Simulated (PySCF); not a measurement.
H₂Si₂, singlet, at a GFN2-xTB geometry, with bond 4-2 at 1.4 times its length; CASSCF(6,5)+NEVPT2/def2-SVP (PySCF).

PySCF was given this input:
```python
from pyscf import gto, scf, mcscf, mrpt
import numpy

mol = gto.M(
    atom='''
Si    0.59271063    0.95845026   -0.03926627
Si   -0.59085046   -0.95760218   -0.07326970
H     1.72758118    0.44422945    0.81991572
H    -2.21873284   -0.25550288    1.08713087
''',
    basis='def2-svp',
    verbose=4,
)

mf = scf.RHF(mol)
mf.kernel()
mc = mcscf.CASSCF(mf, 5, 6)
mc.fix_spin_(ss=0.0)
mc.kernel()
occ = numpy.linalg.eigvalsh(mc.fcisolver.make_rdm1(mc.ci, mc.ncas, mc.nelecas))[::-1]
ss = mc.fcisolver.spin_square(mc.ci, mc.ncas, mc.nelecas)[0]
print('natural occupations', occ.round(4), ' <S^2>', round(ss, 4))
e2 = mrpt.NEVPT(mc).kernel()
print('E(NEVPT2) = %.10f' % (mc.e_tot + e2))
```

Output, abridged:

```
PySCF version 2.14.0

[INPUT] verbose = 4
[INPUT] num. atoms = 4
[INPUT] num. electrons = 30
[INPUT] charge = 0
[INPUT] spin (= nelec alpha-beta = 2S) = 0
[INPUT] symmetry False subgroup None
[INPUT] Mole.unit = angstrom
[INPUT] Symbol           X                Y                Z      unit          X                Y                Z       unit  Magmom
[...]
nuclear repulsion = 59.4392307890804
number of shells = 22
number of NR pGTOs = 86
number of NR cGTOs = 46
basis = def2-svp
ecp = {}

******** <class 'pyscf.scf.hf.RHF'> ********
method = RHF
initial guess = minao
damping factor = 0
level_shift factor = 0
DIIS = <class 'pyscf.scf.diis.CDIIS'>
diis_start_cycle = 1
diis_space = 8
diis_damp = 0
SCF conv_tol = 1e-09
SCF conv_tol_grad = None
SCF max_cycles = 50
direct_scf = True
direct_scf_tol = 1e-13
Set gradient conv threshold to 3.16228e-05
Initial guess from minao.
init E= -578.301870418576
[...]
cycle= 1 E= -578.634710466811  delta_E= -0.333  |g|= 0.169  |ddm|= 1.87
[...]
cycle= 2 E= -578.655113432448  delta_E= -0.0204  |g|= 0.058  |ddm|= 0.402
[...]
cycle= 3 E= -578.659219904485  delta_E= -0.00411  |g|= 0.0283  |ddm|= 0.159
[...]
cycle= 4 E= -578.660753191898  delta_E= -0.00153  |g|= 0.0128  |ddm|=  0.1
[...]
cycle= 5 E= -578.661356357327  delta_E= -0.000603  |g|= 0.00745  |ddm|= 0.0688
[...]
cycle= 6 E= -578.661606114729  delta_E= -0.00025  |g|= 0.00405  |ddm|= 0.0511
[...]
cycle= 7 E= -578.66169457292  delta_E= -8.85e-05  |g|= 0.00155  |ddm|= 0.0386
[...]
cycle= 8 E= -578.661705223071  delta_E= -1.07e-05  |g|= 0.0003  |ddm|= 0.0155
[...]
cycle= 9 E= -578.661705475384  delta_E= -2.52e-07  |g|= 8.57e-05  |ddm|= 0.00229
[...]
cycle= 10 E= -578.661705491434  delta_E= -1.6e-08  |g|= 3.26e-05  |ddm|= 0.000469
[...]
cycle= 11 E= -578.661705494386  delta_E= -2.95e-09  |g|= 1.38e-05  |ddm|= 0.0002
[...]
cycle= 12 E= -578.661705495019  delta_E= -6.33e-10  |g|= 5.88e-06  |ddm|= 9.34e-05
[...]
Extra cycle  E= -578.661705495085  delta_E= -6.64e-11  |g|= 3.98e-06  |ddm|= 1.63e-05
converged SCF energy = -578.661705495085

******** <class 'pyscf.mcscf.mc1step.CASSCF'> ********
CAS (3e+3e, 5o), ncore = 12, nvir = 29
max_cycle_macro = 50
max_cycle_micro = 4
conv_tol = 1e-07
conv_tol_grad = None
orbital rotation max_stepsize = 0.02
orbital rotation threshold for CI restart = 0.01
augmented hessian ah_max_cycle = 30
augmented hessian ah_conv_tol = 1e-12
augmented hessian ah_linear dependence = 1e-14
augmented hessian ah_level shift = 1e-08
augmented hessian ah_start_tol = 2.5
augmented hessian ah_start_cycle = 3
augmented hessian ah_grad_trust_region = 3
kf_trust_region = 3
kf_interval = 4
ci_response_space = 4
ci_grad_trust_region = 3
with_dep4 0
natorb = False
canonicalization = True
sorting_mo_energy = False
ao2mo_level = 2
internal_rotation = False
******** <class 'pyscf.fci.addons.SpinPenaltyFCISolver'> ********
max. cycles = 50
conv_tol = 1e-08
davidson only = True
linear dependence = 1e-12
level shift = 0.001
max iter space = 12
nroots = 1
pspace_size = 400
spin = None
CASCI E = -578.673247232887  S^2 = 0.0000000
Set conv_tol_grad to 0.000316228
macro iter   1 ( 21 JK    4 micro), CASSCF E = -578.682609898529  dE = -9.36266564e-03  S^2 = 0.0000000
               |grad[o]|=0.0295  |grad[c]|=0.0127  |ddm|=0.0457  |maxRot[o]|=0.156
macro iter   2 ( 21 JK    4 micro), CASSCF E = -578.699448759778  dE = -1.68388612e-02  S^2 = 0.0000000
               |grad[o]|=0.0263  |grad[c]|=0.0221  |ddm|=0.0984  |maxRot[o]|=0.304
macro iter   3 ( 21 JK    4 micro), CASSCF E = -578.705989818291  dE = -6.54105851e-03  S^2 = 0.0000000
               |grad[o]|=0.0285  |grad[c]|=0.0113  |ddm|=0.0559  |maxRot[o]|=0.146
macro iter   4 ( 21 JK    4 micro), CASSCF E = -578.707306530032  dE = -1.31671174e-03  S^2 = 0.0000000
               |grad[o]|=0.0144  |grad[c]|=0.00872  |ddm|=0.0214  |maxRot[o]|=0.0991
macro iter   5 ( 15 JK    4 micro), CASSCF E = -578.707676682119  dE = -3.70152087e-04  S^2 = 0.0000000
[...]
CASSCF energy = -578.707854025321
CASCI E = -578.707854025321  E(CI) = -7.19245246040930  S^2 = 0.0000000
[...]
Natural orbital (expansion on meta-Lowdin AOs) in CAS space
               #1        #2        #3        #4        #5
0 Si 1s          0.00019  -0.00024   0.00006  -0.00003   0.00002
0 Si 2s          0.00754   0.00012   0.00036  -0.00026  -0.00084
0 Si 3s         -0.23174   0.04228  -0.01965   0.02389   0.10369
0 Si 4s          0.04790  -0.02029   0.00797   0.01986   0.01209
0 Si 2px         0.00038  -0.00051   0.00070   0.00030  -0.00020
0 Si 2py         0.00122  -0.00087  -0.00028  -0.00038   0.00012
0 Si 2pz        -0.00037  -0.00019  -0.00079  -0.00071  -0.00028
0 Si 3px         0.38766  -0.07607  -0.08852  -0.13902  -0.06091
0 Si 3py         0.51084  -0.04671   0.11939   0.15052   0.08381
0 Si 3pz        -0.03626   0.05035   0.18432   0.20083  -0.10503
0 Si 4px        -0.03639   0.00444  -0.00696  -0.01249  -0.02898
0 Si 4py        -0.03102   0.00493  -0.00714  -0.00645   0.02535
0 Si 4pz        -0.01550   0.00621   0.00374  -0.00433  -0.04099
0 Si 3dxy       -0.06377   0.01646  -0.00229   0.01131   0.01947
0 Si 3dyz        0.00970  -0.00774  -0.01860  -0.03159   0.03284
0 Si 3dz^2       0.04085  -0.00962   0.00651   0.00433  -0.01011
0 Si 3dxz        0.00676  -0.00367  -0.01488  -0.02286   0.00279
0 Si 3dx2-y2     0.03716  -0.00705   0.02791   0.04630   0.01471
1 Si 1s          0.00100   0.00019   0.00010  -0.00004   0.00003
1 Si 2s          0.02222   0.01764   0.00256  -0.00114   0.00014
1 Si 3s         -0.44525  -0.79324  -0.14664   0.19492  -0.04187
1 Si 4s          0.05118  -0.04532   0.00160   0.03545  -0.03834
1 Si 2px        -0.00624  -0.00026   0.00280   0.00017  -0.00098
1 Si 2py        -0.00260   0.00587   0.00059   0.00001   0.00081
1 Si 2pz        -0.00076   0.00342  -0.00128  -0.00065  -0.00148
1 Si 3px        -0.26833   0.25641  -0.42866  -0.41606   0.50557
1 Si 3py        -0.46622   0.45334   0.28360   0.05724  -0.43011
1 Si 3pz        -0.10278   0.09428   0.42631   0.49709   0.61900
1 Si 4px         0.02636  -0.01153   0.00175  -0.01276  -0.05289
1 Si 4py         0.03513  -0.00347   0.01742   0.01822   0.03598
1 Si 4pz        -0.00971   0.01032   0.00911  -0.00025  -0.08178
1 Si 3dxy       -0.06197   0.03532  -0.03196  -0.05900  -0.10152
1 Si 3dyz       -0.01538   0.01336   0.04099   0.02935  -0.16021
1 Si 3dz^2       0.04062  -0.02242  -0.00180  -0.01802  -0.19516
1 Si 3dxz        0.00109   0.00357  -0.03083  -0.01139  -0.07109
1 Si 3dx2-y2     0.03174  -0.02015   0.00451  -0.03474  -0.15497
2 H 1s           0.08791  -0.02592   0.02323   0.01042  -0.08756
2 H 2s           0.02374  -0.01327   0.00130   0.00537  -0.00932
2 H 2px         -0.00608  -0.00006  -0.00119  -0.00086   0.00062
2 H 2py          0.00583  -0.00124   0.00168   0.00252   0.00705
2 H 2pz         -0.00677   0.00112  -0.00074  -0.00172  -0.00264
3 H 1s          -0.05240  -0.26704   0.68389  -0.66347   0.11596
3 H 2s           0.01890  -0.00679   0.04467   0.05535  -0.00912
3 H 2px          0.00150  -0.00791   0.01321   0.00665  -0.00657
3 H 2py         -0.00013   0.00533  -0.00153   0.00037   0.00768
3 H 2pz         -0.00177   0.00682  -0.00732  -0.00399  -0.00696
<CAS-nat-orb|mo-hf>  13     11      -0.65162438
<CAS-nat-orb|mo-hf>  13     12      -0.43415740
<CAS-nat-orb|mo-hf>  13     15       0.53310360
<CAS-nat-orb|mo-hf>  14     12      -0.58727138
<CAS-nat-orb|mo-hf>  14     13       0.51407693
<CAS-nat-orb|mo-hf>  14     15      -0.55168054
<CAS-nat-orb|mo-hf>  15     14       0.88878853
<CAS-nat-orb|mo-hf>  16     16       0.59520097
<CAS-nat-orb|mo-hf>  16     18      -0.65650831
<CAS-nat-orb|mo-hf>  17     16       0.45773091
<CAS-nat-orb|mo-hf>  17     17       0.73188042
Sr    (-1)',   E = -0.01528772744611
Si    (+1)',   E = -0.00009955250212
Sijrs (0)  ,   E = -0.05643144637808
Sijr  (+1) ,   E = -0.00386602612620
Srsi  (-1) ,   E = -0.02379774795288
Srs   (-2) ,   E = -0.03466899183420
Sij   (+2) ,   E = -0.00034777140689
Sir   (0)' ,   E = -0.00643460568214
Nevpt2 Energy = -0.140933869328614
E(NEVPT2) = -578.8487878946
```
